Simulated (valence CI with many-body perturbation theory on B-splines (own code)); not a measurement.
Lr52+: M1 decay

Method: configuration interaction combined with many-body perturbation theory (CI+MBPT): five valence electrons over a frozen Dirac-Fock core [Kr] 4d10, radial functions for each j: 7 s, 7 p, 7 d, 7 f, 4 g, 2 h, with the one-electron correlation potential Σ1, the two-electron term Σ2, the three-electron term Σ3, Breit, model QED; selected CI, second order for the rest, scaled by the run's own slope (own B-spline code, finite nucleus).

The last digits are not significant, and no measured levels were compared; by estimate large intervals hold to a few tenths of a per cent, small ones and those within an open d or f shell to about a per cent. Among the levels kept, up to 910 cm⁻¹ of a level comes from second order outside the variational space, and about a tenth of that is noise between levels of different J, which matters for small intervals. Only levels of the ground parity were solved; by the run's estimate the other parity begins above the list, which can be wrong where configurations are misplaced.

Lines 1 to 50 of 120 in falling wavelength, among levels below 146.00 eV, chosen from the decays that carry over 1 % of a level's rate. Wavelengths and rates use the calculated energies. S is in atomic units (e²a₀⁴ for E2 and M2, e²a₀⁶ for E3), for M1 in squared Bohr magnetons. Weak lines are less certain than strong ones. Lines between different terms over intervals too small for the method are left out, as are lines whose strength nearly cancels.

Levels are named by their leading jj configuration (3d3/2^4 stands for four electrons in 3d with j = 3/2), which in mixed levels can hold well under half, so a name can repeat and another be missing. Letters in brackets count levels of one name in rising energy.

```csv
λ vac (nm),Upper,Lower,Type,A (s⁻¹),S (a.u.)
9956,(4f5/2^3 4f7/2^2) J=21/2,(4f5/2^3 4f7/2^2) J=19/2,M1,8.41e-03,6.77e+00
1705,(4f5/2^4 4f7/2) J=13/2,(4f5/2^4 4f7/2) J=11/2 [a],M1,2.65e+00,6.81e+00
1040,(4f5/2^3 4f7/2^2) J=17/2 [b],(4f5/2^3 4f7/2^2) J=15/2 [b],M1,7.68e+00,5.76e+00
770.9,(4f5/2^4 4f7/2) J=11/2 [a],(4f5/2^4 4f7/2) J=9/2 [a],M1,3.62e+01,7.38e+00
571.8,(4f5/2^4 4f7/2) J=1/2,(4f5/2^4 4f7/2) J=3/2 [a],M1,2.46e+02,3.41e+00
468.9,(4f5/2^4 4f7/2) J=3/2 [b],(4f5/2^4 4f7/2) J=5/2 [b],M1,9.46e+01,1.45e+00
419.4,(4f5/2^4 4f7/2) J=9/2 [b],(4f5/2^4 4f7/2) J=7/2 [b],M1,2.34e+02,6.39e+00
380.0,(4f5/2^4 4f7/2) J=13/2,(4f5/2^4 4f7/2) J=15/2,M1,1.62e+02,4.62e+00
343.6,(4f5/2^4 4f7/2) J=11/2 [b],(4f5/2^4 4f7/2) J=9/2 [b],M1,2.55e+02,4.61e+00
322.8,(4f5/2^3 4f7/2^2) J=19/2,(4f5/2^3 4f7/2^2) J=17/2 [a],M1,4.02e+02,1.00e+01
262.8,(4f5/2^3 4f7/2^2) J=17/2 [b],(4f5/2^3 4f7/2^2) J=17/2 [a],M1,1.44e+01,1.75e-01
239.6,(4f5/2^4 4f7/2) J=5/2 [b],(4f5/2^4 4f7/2) J=7/2 [b],M1,6.88e+02,2.11e+00
226.6,(4f5/2^4 4f7/2) J=9/2 [b],(4f5/2^4 4f7/2) J=11/2 [a],M1,3.28e+02,1.42e+00
189.3,(4f5/2^4 4f7/2) J=9/2 [a],(4f5/2^4 4f7/2) J=7/2 [a],M1,3.36e+03,8.45e+00
182.1,(4f5/2^3 4f7/2^2) J=17/2 [b],(4f5/2^3 4f7/2^2) J=15/2 [a],M1,1.28e+01,5.15e-02
175.2,(4f5/2^4 4f7/2) J=9/2 [b],(4f5/2^4 4f7/2) J=9/2 [a],M1,4.29e+02,8.54e-01
173.8,(4f5/2^3 4f7/2^2) J=13/2 [c],(4f5/2^3 4f7/2^2) J=11/2 [a],M1,1.62e+03,4.42e+00
149.5,(4f5/2^3 4f7/2^2) J=9/2 [c],(4f5/2^3 4f7/2^2) J=9/2 [a],M1,1.75e+03,2.16e+00
148.5,(4f5/2^4 4f7/2) J=11/2 [b],(4f5/2^4 4f7/2) J=13/2,M1,1.15e+03,1.68e+00
140.1,(4f5/2^3 4f7/2^2) J=5/2 [c],(4f5/2^3 4f7/2^2) J=3/2 [a],M1,3.88e+03,2.38e+00
136.6,(4f5/2^4 4f7/2) J=11/2 [b],(4f5/2^4 4f7/2) J=11/2 [a],M1,4.89e+02,5.54e-01
136.4,(4f5/2^4 4f7/2) J=7/2 [b],(4f5/2^4 4f7/2) J=5/2 [a],M1,6.94e+03,5.22e+00
116.2,(4f5/2^4 4f7/2) J=7/2 [b],(4f5/2^4 4f7/2) J=7/2 [a],M1,3.89e+03,1.81e+00
116.0,(4f5/2^4 4f7/2) J=11/2 [b],(4f5/2^4 4f7/2) J=9/2 [a],M1,4.38e+02,3.04e-01
115.0,(4f5/2^3 4f7/2^2) J=15/2 [c],(4f5/2^3 4f7/2^2) J=15/2 [a],M1,2.03e+03,1.83e+00
112.2,(4f5/2^3 4f7/2^2) J=9/2 [d],(4f5/2^3 4f7/2^2) J=9/2 [a],M1,2.63e+03,1.38e+00
97.82,(4f5/2^3 4f7/2^2) J=13/2 [a],(4f5/2^4 4f7/2) J=11/2 [b],M1,2.29e+03,1.11e+00
93.25,(4f5/2^4 4f7/2) J=5/2 [b],(4f5/2^4 4f7/2) J=3/2 [a],M1,4.86e+03,8.77e-01
90.98,(4f5/2^4 4f7/2) J=9/2 [b],(4f5/2^4 4f7/2) J=7/2 [a],M1,3.30e+03,9.21e-01
90.03,(4f5/2^4 4f7/2) J=3/2 [b],(4f5/2^4 4f7/2) J=1/2,M1,5.26e+02,5.69e-02
88.36,(4f5/2^4 4f7/2) J=7/2 [c],(4f5/2^4 4f7/2) J=5/2 [b],M1,4.55e+03,9.31e-01
86.90,(4f5/2^4 4f7/2) J=5/2 [b],(4f5/2^4 4f7/2) J=5/2 [a],M1,3.57e+03,5.22e-01
80.44,(4f5/2^3 4f7/2^2) J=11/2 [a],(4f5/2^4 4f7/2) J=9/2 [b],M1,5.59e+03,1.29e+00
78.25,(4f5/2^4 4f7/2) J=5/2 [b],(4f5/2^4 4f7/2) J=7/2 [a],M1,2.95e+03,3.14e-01
77.78,(4f5/2^4 4f7/2) J=3/2 [b],(4f5/2^4 4f7/2) J=3/2 [a],M1,7.66e+02,5.35e-02
77.16,(4f5/2^3 4f7/2^2) J=9/2 [b],(4f5/2^4 4f7/2) J=11/2 [b],M1,7.32e+03,1.25e+00
76.99,(4f5/2^3 4f7/2^2) J=3/2 [b],(4f5/2^4 4f7/2) J=3/2 [b],M1,1.50e+04,1.02e+00
76.30,(4f5/2^4 4f7/2) J=7/2 [c],(4f5/2^4 4f7/2) J=9/2 [b],M1,3.64e+03,4.80e-01
75.58,(4f5/2^3 4f7/2^2) J=5/2 [b],(4f5/2^4 4f7/2) J=5/2 [b],M1,1.05e+04,1.00e+00
73.32,(4f5/2^4 4f7/2) J=3/2 [b],(4f5/2^4 4f7/2) J=5/2 [a],M1,6.24e+02,3.65e-02
68.44,(4f5/2^3 4f7/2^2) J=11/2 [b],(4f5/2^4 4f7/2) J=11/2 [b],M1,9.74e+02,1.39e-01
67.37,(4f5/2^3 4f7/2^2) J=7/2 [a],(4f5/2^4 4f7/2) J=7/2 [b],M1,3.06e+04,2.78e+00
66.13,(4f5/2^3 4f7/2^2) J=3/2 [b],(4f5/2^4 4f7/2) J=5/2 [b],M1,2.44e+04,1.05e+00
64.74,(4f5/2^3 4f7/2^2) J=7/2 [b],(4f5/2^4 4f7/2) J=9/2 [b],M1,2.48e+03,1.99e-01
63.26,(4f5/2^3 4f7/2^2) J=15/2 [a],(4f5/2^4 4f7/2) J=13/2,M1,2.20e+04,3.31e+00
63.01,(4f5/2^3 4f7/2^2) J=9/2 [b],(4f5/2^4 4f7/2) J=9/2 [b],M1,6.12e+04,5.68e+00
62.87,(4f5/2^3 4f7/2^2) J=9/2 [a],(4f5/2^4 4f7/2) J=9/2 [a],M1,3.43e+04,3.16e+00
61.78,(4f5/2^3 4f7/2^2) J=11/2 [c],(4f5/2^4 4f7/2) J=11/2 [b],M1,1.04e+05,1.09e+01
61.73,(4f5/2^3 4f7/2^2) J=9/2 [d],(4f5/2^4 4f7/2) J=11/2 [b],M1,1.13e+04,9.85e-01
59.37,(4f5/2^3 4f7/2^2) J=11/2 [a],(4f5/2^4 4f7/2) J=11/2 [a],M1,7.50e+04,6.98e+00
```

Timing: the calculation behind this took 5.5 min of wall time on one thread of Intel Xeon at 2.3 GHz. The host was shared with other jobs, which can slow a run.
